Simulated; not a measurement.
C2H7InOS, SMILES `C[CH](O)[InH][SH]`, charge 0, multiplicity 1.

(1) Give a relaxed structure at PBE0-D4/def2-TZVP (the Gaussian-basis code of the program). (Best estimate.)

## Answers

(1) Computed: 
Cartesian coordinates in Å:
```
C 0.549 0.295 -1.564
C -0.497 0.143 -0.478
O -0.775 1.368 0.174
In -0.021 -1.430 0.986
S -0.103 -0.508 3.199
H 1.528 0.569 -1.157
H 0.254 1.078 -2.271
H 0.676 -0.638 -2.120
H -1.446 -0.152 -0.934
H 0.048 1.722 0.525
H 0.419 -3.089 0.896
H -0.632 0.642 2.745
```
This is one stationary point; other conformers may exist.

Wall-clock time of a run on this molecule (12 atoms): PBE0-D4/def2-TZVP relaxation, 35 s. It ran on one NVIDIA H100 GPU, with 2 threads of AMD EPYC 7R13. The host and GPU were shared, so the time is rough. The program was a development build.
